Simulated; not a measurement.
Reaction (formal exchange of groups at a C–B bond): `CB[SiH2][SiH2]Cl` + `C[N](C)[AlH2]` → `CC[N](C)[AlH2]` + `B[SiH2][SiH2]Cl`

Computed with an electronic-structure code on PBE0-D4/def2-TZVP structures; ΔE is electronic, products minus reactants. CCSD(T)/CBS is the MP2 limit (def2-TZVPP, def2-QZVPP) plus CCSD(T) − MP2 in def2-TZVPP, frozen cores. This one scheme is used for every species. DFT in def2-TZVPP. B3LYP here is the variant with VWN-RPA as its local correlation; programs differ in this. Each species was taken in one conformer, which may not be the lowest. Close contacts that the SMILES don't draw, and that count in the energies: Cl···B 2.28 Å in `B[SiH2][SiH2]Cl`.

(1) Is it downhill or uphill in electronic energy at CCSD(T)/CBS, and by how much? (Estimate.)

(2) What do these levels give: PBE0-D4, ωB97M-V, B3LYP, MP2/def2-TZVPP, CCSD/def2-TZVPP, CCSD(T)/def2-TZVPP? (An estimate is asked.)

Largest T1 diagnostic among the species: 0.012.

Answers

(1) Computed: Uphill: ΔE = +14.3 kcal/mol.

(2) The program gave: PBE0-D4 13.7, ωB97M-V 13.8, B3LYP 17.5, MP2/def2-TZVPP 13.4, CCSD/def2-TZVPP 15.5, CCSD(T)/def2-TZVPP 14.1 kcal/mol.

The D4 term adds −1.4 kcal/mol with B3LYP and −0.6 kcal/mol with PBE0; it sums over pairs of atoms, weighted by their polarisabilities, and B3LYP, whose exchange is more repulsive, gets the larger term. In def2-TZVPP, CCSD(T) changes the Hartree–Fock value by −8.3 kcal/mol (the triples alone add −1.4 kcal/mol) and MP2 changes it by −9.0 kcal/mol.

Wall-clock times of runs on species here (10 to 15 atoms): PBE0-D4/def2-TZVPP single point (4 runs), 2.8 to 6 s each on 2 to 4 threads; CCSD(T)/def2-TZVPP single point (4 runs), 4.4 s to 8.3 min each on 2 to 4 threads, plus one NVIDIA H100 GPU for one of the runs. The processor was Arm Neoverse V1 (where recorded). Some hosts and some GPUs were shared, and the program was a development build.
